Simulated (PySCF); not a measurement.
**No⁸⁸⁺: ionisation energy**

No⁸⁸⁺ [Ne] 3s2 3p2 (3P) → No⁸⁹⁺ [Ne] 3s2 3p1 (2P), as a difference of total energies. All numbers are calculated (PySCF 2.14, the spin-free X2C one-electron Hamiltonian (Gaussian nucleus), in an even-tempered Gaussian basis (16 s from 35 bohr⁻², ratio 2.5; 13 p from 45 bohr⁻², ratio 2.5; 4 d from 170 bohr⁻², ratio 2.7; 4 f from 250 bohr⁻², ratio 2.7)). Correlated levels: outer shells: 1s2 frozen; virtual orbitals above 40 to 60 times the deepest correlated orbital energy dropped. The calculations carry no spin-orbit coupling.

```json
{"method": "UHF", "ionisation energy (eV)": "13698.4"}
{"method": "MP2 (outer shells)", "ionisation energy (eV)": "13699.3"}
{"method": "SCS-MP2 (outer shells)", "ionisation energy (eV)": "13699.1"}
{"method": "CCSD (outer shells)", "ionisation energy (eV)": "13699.3"}
{"method": "CCSD(T) (outer shells)", "ionisation energy (eV)": "13699.3"}
```

Spin-orbit coupling is strong in these open shells (close to jj coupling). The scalar numbers leave it out and a first-order estimate fails, so it can dominate the gap to the real levels.

Breit and QED terms and the two-electron picture change are absent.

For comparison: 15000 ± 300 eV (theoretical estimate listed by NIST; NIST Atomic Spectra Database, ionization energies).
